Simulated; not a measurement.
The same ligand exchange along the group Mg, Zn, Cd.

Calculated with an electronic-structure code (gas phase, PBE0-D4/def2-TZVP geometries, no zero-point term in ΔE). CCSD(T)/CBS adds triple-zeta CCSD(T) − MP2 to the extrapolated MP2 energy (def2 sets, frozen cores). This one scheme is used for every species. Functionals use def2-TZVPP. def2 core potentials past Kr. For Cd, Mg outer-core shells are correlated without core-valence functions, which leaves a few kJ/mol of doubt a bond. Scalar relativity is left out up to krypton. One conformer a species, not always the lowest.

```csv
reaction,RPA@PBE/def2-TZVPP (kcal/mol),PBE0-D4 (kcal/mol),revPBE-D4 (kcal/mol),ωB97M-V (kcal/mol)
`C[CH2][Mg][NH2]` + H–F → `C[CH2][Mg][F]` + NH₃,-29.3,-30.8,-31.1,-31.4
`C[CH2][Zn][NH2]` + H–F → `C[CH2][Zn][F]` + NH₃,-16.4,-17.1,-17.4,-17.8
`C[CH2][Cd][NH2]` + H–F → `C[CH2][Cd][F]` + NH₃,-14.3,-16.3,-16.8,-17.1
```

**Question.** Give the CCSD(T)/CBS values in the same order. (Estimate.)

**Answer.** The calculation gave: -30.1, -16.9, -15.3 kcal/mol.

Largest T1 diagnostic: 0.015, for `C[CH2][Zn][F]`.

Wall times of runs on species here: PBE0-D4/def2-TZVP vibrational analysis (8 runs), 1.2 s to 2.7 min each. They ran on 2 to 4 threads of various AMD EPYC, Arm Neoverse and Intel Xeon processors (where recorded). Some shared hosts; development build.
